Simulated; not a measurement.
```yaml
crystal:
  periodic: [false, false, false]
  atoms:
    - {symbol: Ga, position_ang: [-0.202797, -0.079526, -0.730992]}
    - {symbol: P, position_ang: [1.039714, -0.151579, 2.672949]}
    - {symbol: F, position_ang: [-0.293501, -0.493525, 1.766164]}
    - {symbol: F, position_ang: [1.086564, 1.432116, 2.351036]}
    - {symbol: F, position_ang: [0.269262, -0.062237, 4.087560]}
    - {symbol: C, position_ang: [1.795142, -0.135478, -0.651845]}
    - {symbol: H, position_ang: [2.190351, -0.035535, -1.686494]}
    - {symbol: H, position_ang: [2.184770, -1.097430, -0.258652]}
    - {symbol: H, position_ang: [2.230462, 0.699009, -0.064783]}
    - {symbol: C, position_ang: [-1.103700, 1.685556, -0.592803]}
    - {symbol: H, position_ang: [-0.877693, 2.299020, -1.491139]}
    - {symbol: H, position_ang: [-0.721200, 2.243521, 0.286194]}
    - {symbol: H, position_ang: [-2.205049, 1.599267, -0.507838]}
    - {symbol: C, position_ang: [-1.195687, -1.731991, -1.209044]}
    - {symbol: H, position_ang: [-2.195935, -1.758604, -0.731236]}
    - {symbol: H, position_ang: [-0.641759, -2.650920, -0.931017]}
    - {symbol: H, position_ang: [-1.358955, -1.761663, -2.308072]}
basis:
  gaussian: {orbitals: def2-TZVPD}
total_charge: -1
magnetization: {spin_polarized: true, initial_magnetization: 1}
hamiltonian: {xc: pbe0, dispersion: d4}
scf: {omitted_lower_state_checks: [starts]}
output: {orbitals: {seedname: orbitals}}
```

```sh
$ dft run in.yaml --threads 4 --pin off --events-out ev --progress --plain --max-ram 4787MiB
```

Does this run fit into the memory that it is given?

No. It has 409 basis functions, and the program plans for 6 GiB where 5 GiB are given.

Run time: the PBE0-D4/def2-TZVPD single point behind this (17 atoms in its input) lasted 15 s of wall time on 4 threads of Intel Xeon at 2.5 GHz. The host was shared with other jobs. The program was a development build.
